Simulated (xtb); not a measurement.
Cl4Hf, charge -1, doublet, at a GFN2-xTB geometry (such geometries of metal compounds can be far from the true shape) (the multiplicity is a formal guess).

The xtb input:
```
$ xtb mol.xyz --gfn 1 --chrg -1 --uhf 1 --alpb acetone --json

# file mol.xyz
5

Hf     0.00000000     0.00000000    -0.00000000
Cl     1.82374327    -0.59211105    -1.26725200
Cl     0.68133758     0.49595755     2.13830958
Cl    -1.01228908     1.84282251    -0.92835265
Cl    -1.49279177    -1.74666901     0.05729507
```

Task: What does this run give for the partial charges in atom order, total energy?

Result: 
```
Property                                                                      Value
-----------------------------  ----------------------------------------------------
partial charges in atom order  Hf1 1.05, Cl2 -0.51, Cl3 -0.51, Cl4 -0.51, Cl5 -0.51
total energy                                                          -18.726773 Ha
```
